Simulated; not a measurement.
Results of a calculation; reference values are marked as such.
The magnesium ion Mg4+, configuration [He] 2s2 2p4. Code: a radial shooting solver on a logarithmic mesh with Libxc functionals. Model: Dirac Kohn-Sham, PBE, spin-unpolarised, spherical densities, point nucleus; open shells fill j = l - 1/2 first.

Normalised radial functions P(r) = r R(r) (large component), r in bohr:

```
   r/bohr * 1s1/2, o 2p1/2, + 2p3/2 (the largest magnitude, 2.49, reaches the edge; | marks zero, & curves that meet)
  0.01134 &                 *
  0.01249 &                  *
  0.01385 &                    *
  0.01525 &                      *
  0.01692 &                        *
  0.01863 &                          *
  0.02067 +o                           *
  0.02275 |&                             *
  0.02525 |&                               *
  0.02779 |&                                  *
  0.03083 |&                                    *
  0.03394 |&                                      *
  0.03736 |+o                                        *
  0.04146 | &                                          *
  0.04563 | &                                            *
  0.05063 |  &                                             *
  0.05574 |  &                                               *
  0.06185 |   &                                                *
  0.06808 |   &                                                 *
  0.07554 |    &                                                 *
  0.08315 |     &                                                *
  0.09226 |      &                                               *
   0.1016 |       &                                             *
   0.1127 |        &                                           *
    0.124 |         &                                        *
   0.1376 |          +o                                   *
   0.1515 |            &                               *
   0.1681 |              &                         *
   0.1851 |               &                     *
   0.2053 |                 &              *
    0.226 |                   &        *
   0.2508 |                    &  *
   0.2761 |                   *  &
   0.3039 |               *       &
   0.3372 |           *             &
   0.3712 |        *                 &
   0.4118 |      *                   &
   0.4533 |    *                     &
    0.503 |  *                       &
   0.5537 | *                       &
   0.6144 |*                       &
   0.6763 |*                     o+
   0.7504 *                    &
    0.826 *                  &
   0.9166 *                &
    1.009 *             &
    1.119 *          &
    1.232 *        &
    1.367 *      &
    1.505 *    &
     1.67 *  &
    1.838 * &
     2.04 *&
    2.245 *&
```

1s1/2: eigenvalue -1359.0 eV, 0 radial nodes, <r> = 0.130 bohr, 90 % of the charge inside 0.233 bohr. 2p1/2: eigenvalue -129.04 eV, 0 radial nodes, <r> = 0.605 bohr, 90 % of the charge inside 1.01 bohr. 2p3/2: eigenvalue -128.68 eV, 0 radial nodes, <r> = 0.607 bohr, 90 % of the charge inside 1.01 bohr.

Cost: the calculation behind this needed 0.05 s on one thread (processor not recorded).
